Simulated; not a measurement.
Results at the PBE0-D4/def2-TZVP geometry: HOMO energy (PBE0/def2-TZVPP) -8.58 eV; HOMO–LUMO gap (PBE/def2-TZVPP) 6.10 eV; HOMO energy (B3LYP/def2-TZVPP) -8.37 eV.

Each molecule was computed in one conformer, which needn't be the lowest.

Which molecule gave them?
A. `Cl[SiH2]C#C[SiH2]Cl`
B. `Cl[SiH2][O][GeH3]`
C. `C[SiH](O)[SiH2]O`
D. `O[SiH](O)C#[C][GeH3]`

B. The others give `C[SiH](O)[SiH2]O`: -7.57, 4.89, -7.39; `O[SiH](O)C#[C][GeH3]`: -8.27, 5.50, -8.01; `Cl[SiH2]C#C[SiH2]Cl`: -8.59, 4.88, -8.35.

B3LYP here is the variant with VWN-RPA as its local correlation; programs differ in this.

Wall-clock times of runs on species here: PBE0-D4/def2-TZVP vibrational analysis (2 runs), 4 to 7.6 min each. They ran on 2 to 4 threads (processor not recorded). Development build of the program.
